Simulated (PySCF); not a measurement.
This PySCF input asks for the NMR shieldings of `BSCBF`, CH$_{5}$B$_{2}$FS; the geometry comes from GFN2-xTB.

```python
import basis_set_exchange as bse
import numpy as np
from pyscf import gto, dft
from pyscf.prop import nmr

atoms = """
B     1.694733    0.711063    0.039217
S     1.127904   -0.381702   -1.196233
C    -0.507759   -0.974873   -0.567290
B    -1.373638    0.261681   -0.114192
F    -1.873440    0.287051    1.099612
H     1.053850    0.901947    0.996341
H     2.729663    1.217210   -0.141244
H    -0.941947   -1.508208   -1.412561
H    -0.308769   -1.696193    0.223580
H    -1.591715    1.186677   -0.802598
"""
names = dict.fromkeys(["B", "S", "C", "F", "H"], "pcSseg-1")
basis = {el: gto.basis.parse(bse.get_basis(n, elements=[el], fmt="nwchem")) for el, n in names.items()}
mol = gto.M(atom=atoms, basis=basis, charge=0, verbose=0)
mf = dft.RKS(mol, xc="PBE0")
mf.grids.level = 2
mf.grids.alignment = dft.numint.BLKSIZE   # the property module wants whole blocks of grid points
mf.conv_tol = 1e-9
mf.kernel()

calc = nmr.RKS(mf)   # GIAO
C = mf.mo_coeff
Co = C[:, mf.mo_occ > 0]
resp = mf.gen_response(singlet=True, hermi=2)
def vind(x):   # induced exchange potential for any number of trial vectors
    d = np.einsum("pi,xij,qj->xpq", C, 2 * x.reshape(-1, C.shape[1], Co.shape[1]), Co, optimize=True)
    return np.einsum("xpq,pi,qj->xij", resp(d - d.transpose(0, 2, 1)), C, Co, optimize=True).ravel()
mo1, _ = nmr.rhf.solve_mo1(calc, with_cphf=vind)
sigma = calc.kernel(mo1)
for i, s in enumerate(sigma):   # ppm
    print("%2d %-2s %9.2f" % (i, mol.atom_pure_symbol(i), np.trace(s) / 3))
```

Q: Give the expected output.

A: 
```
 0 B      32.63
 1 S     360.35
 2 C     156.80
 3 B      51.10
 4 F     170.88
 5 H      24.95
 6 H      24.67
 7 H      29.44
 8 H      29.03
 9 H      26.54
```

These numbers come from an equivalent density-fitted implementation of the same equations, which agrees with the script to about 0.01 ppm for H and up to a few tenths of a ppm for heavy atoms, so last digits may differ.

Size and cost of the density-fitted run: 117 basis functions, 8.1 s wall time on 1 thread of an Arm Neoverse V1, shared host; peak memory 0.52 GiB.
